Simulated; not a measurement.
All-electron atom: Cf+ in [Rn] 5f10 7f1 (not the ground configuration).

Calculated with a radial shooting solver on a logarithmic mesh with Libxc functionals: scalar-relativistic Kohn-Sham, PBE, spin-unpolarised, spherical densities, finite nucleus; Fermi nuclear charge, rms radius 5.84 fm (estimated from 0.836 A^(1/3) + 0.57 fm).

Energy parts (eV):
part                       energy
total                  -895590.52
kinetic                1082562.49
electron-nucleus      -2293045.84
Hartree                 329303.58
exchange-correlation    -14410.75

Orbitals (lengths in bohr, moments of r in powers of bohr; <r^-3> diverges for s and p1/2):
orbital  occ.  eigenvalue (eV)      <r^2>   <r^-3>
1s          2        -135498.1  0.0002180        -
2s          2        -25979.49   0.003227        -
2p          6        -21079.78   0.002991    62450
3s          2        -6698.935    0.02069        -
3p          6        -5358.302    0.02278    15530
3d         10        -4304.340    0.01908     1623
4s          2        -1776.317    0.09418        -
4p          6        -1339.407     0.1119     4223
4d         10        -938.1032     0.1211    407.2
4f         14        -527.1058     0.1158    93.37
5s          2        -413.2385     0.3883        -
5p          6        -274.1578     0.4994     1070
5d         10        -138.4056     0.6791    86.04
6s          2         -68.1397      1.898        -
6p          6         -36.1424      3.052    158.9
5f         10         -16.0325      1.734    9.672
7f          1          -1.7879      252.4  0.04127

The highest occupied level is 7f at -1.788 eV. Summed over all electrons, <r^2> = 306.5 bohr^2, which gives a Langevin (diamagnetic) susceptibility term of -243 x 10^-6 cm^3/mol. The electron density at the nucleus is 1.149e+07 e/bohr^3 (large components only).

Timing: the calculation behind this took 0.23 s of wall time on one thread (processor not recorded).
